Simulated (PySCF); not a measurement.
CHBrClF, SMILES [C@H](F)(Cl)Br. Atoms are numbered in the order given.

```xyz
5

C     -0.5943    -0.4766    -0.3598
F     -0.8733    -1.5529     0.3722
Cl    -1.7783     0.7887    -0.0492
Br     1.2080     0.1187     0.0307
H     -0.6233    -0.7255    -1.4283
```

The structure is a stationary point at PBE0-D3(BJ)/def2-SVP.

The numbers are results of ωB97X/def2-TZVPD (PySCF), not measurements.

Mulliken values depend strongly on the basis, most of all with diffuse functions as here. ESP charges are fitted to the potential on shells at 1.4 to 2.0 van der Waals radii. Atomic charges (e):

```json
[
 {"atom": "C1", "Mulliken": "0.19", "meta-Löwdin": "0.20", "IAO": "0.13", "ESP fit": "-0.40"},
 {"atom": "F2", "Mulliken": "-0.18", "meta-Löwdin": "-0.25", "IAO": "-0.27", "ESP fit": "0.03"},
 {"atom": "Cl3", "Mulliken": "-0.13", "meta-Löwdin": "-0.05", "IAO": "-0.04", "ESP fit": "0.04"},
 {"atom": "Br4", "Mulliken": "-0.11", "meta-Löwdin": "-0.04", "IAO": "-0.01", "ESP fit": "0.03"},
 {"atom": "H5", "Mulliken": "0.22", "meta-Löwdin": "0.14", "IAO": "0.18", "ESP fit": "0.31"}
]
```
